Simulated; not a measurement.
`[AlH2][O][SiH2][AlH2]` + HBr → `[AlH2][Br]` + `O[SiH2][AlH2]` at 298.15 K and 1 bar (ligand exchange at the Al–O bond).

Isolated molecules relaxed with PBE0-D4/def2-TZVP; ΔE leaves out vibrations. CCSD(T)/CBS adds triple-zeta CCSD(T) − MP2 to the extrapolated MP2 energy (def2 sets, frozen cores). For Br outer-core shells are correlated without core-valence functions, which leaves a few kJ/mol of doubt a bond. Scalar relativity is left out up to krypton. Each species was taken in one conformer, which may not be the lowest.

```tsv
species	CCSD(T)/CBS energy (Eh)	H − E (kJ/mol)	S (J/(mol·K))
`[AlH2][O][SiH2][AlH2]`	-851.94680	151.7	400.1
HBr	-2573.91920	24.6	198.6
`[AlH2][Br]`	-2816.58301	49.0	265.0
`O[SiH2][AlH2]`	-609.28590	134.3	323.9
```

H − E and S are ideal-gas, rigid-rotor, harmonic terms from PBE0-D4/def2-TZVP, for one conformer and one mirror image of each species. 1 Eh = 2625.50 kJ/mol, R = 8.31446 J/(mol·K).

Q: By hand: ΔE, ΔH, ΔS and ΔG.

A: ΔE = (-2816.58301) + (-609.28590) − (-851.94680) − (-2573.91920) = -0.00291 Eh = -7.6 kJ/mol. Δ(H − E) = 49.0 + 134.3 − 151.7 − 24.6 = 7.0, so ΔH = -0.6 kJ/mol. ΔS = 265.0 + 323.9 − 400.1 − 198.6 = -9.8 J/(mol·K). ΔG = -0.6 − 298.15 × (-9.8)/1000 = 2.3 kJ/mol.

Q: By hand: the equilibrium constant, and the temperature at which ΔG would vanish if ΔH and ΔS stayed fixed.

A: log₁₀ K = −ΔG/(RT ln 10) = -0.4. ΔG = 0 at ΔH/ΔS = 61 K, though so small a ΔH makes that figure unsure.

TΔS isn't small against ΔH here. The sign of ΔG lies within the doubt. A doubt of 5 kJ/mol in ΔE shifts log₁₀ K by 0.9 here. Other conformers and mirror images would add mixing entropy, several J/(mol·K) or more a flexible species. Modes under 60 cm⁻¹, often nearly free rotors, make the harmonic entropy too high. These are equilibria of isolated gas molecules and say nothing of rates. Largest T1 diagnostic: 0.013 (customary marks: 0.02 for closed shells, 0.045 for open ones).

Wall-clock times of runs on species here (2 to 10 atoms): PBE0-D4/def2-TZVP relaxation (4 runs), 2.5 to 71 s each; PBE0-D4/def2-TZVP vibrational analysis (4 runs), 3.5 s to 2.8 min each. They ran on 2 threads of various AMD EPYC and Arm Neoverse processors. The hosts were shared, so the times are rough. The program was a development build.
